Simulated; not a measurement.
Ds19+, 91 electrons, occupied as [Xe] 4f14 5d10 5f(5/2: 6, 7/2: 4) 6s1 6p(1/2: 2, 3/2: 0) (not the ground configuration). All-electron calculation, Dirac Kohn-Sham, PBE, spin-unpolarised, spherical densities, finite nucleus; Fermi nuclear charge, rms radius 6.05 fm (estimated from 0.836 A^(1/3) + 0.57 fm). Program: a radial shooting solver on a logarithmic mesh with Libxc functionals.

Radial electron density D(r) = 4 pi r^2 rho(r):

```
   r/bohr * D(r) (the largest magnitude, 221, reaches the edge; | marks zero)
  0.00092 |              *
 0.001217 |                   *
 0.001611 |                         *
 0.002131 |                               *
 0.002842 |                                      *
 0.003761 |                                            *
 0.004976 |                                               *
 0.006584 |                                                *
 0.008711 |                                             *
  0.01162 |                                         *
  0.01537 |                                        *
  0.02034 |                                              *
  0.02691 |                                                     *
  0.03561 |                                                     *
  0.04712 |                                               *
  0.06284 |                                              *
  0.08315 |                                                      *
     0.11 |                                                   *
   0.1456 |                                      *
   0.1926 |                                         *
   0.2548 |                                       *
   0.3399 |                     *
   0.4497 |                *
    0.595 |              *
   0.7873 |        *
    1.042 |  *
    1.378 *
    1.838 *
    2.432 *
```

D(r) has 5 maxima, at r = 0.00589, 0.0318, 0.0915, 0.217, 0.491 bohr, and minima at 0.0139, 0.0557, 0.159, 0.443 bohr, inside which lie 2.23, 10.57, 30.42, 64.26 electrons.

Timing: the calculation behind this took 0.16 s (wall time) on one thread (processor not recorded).
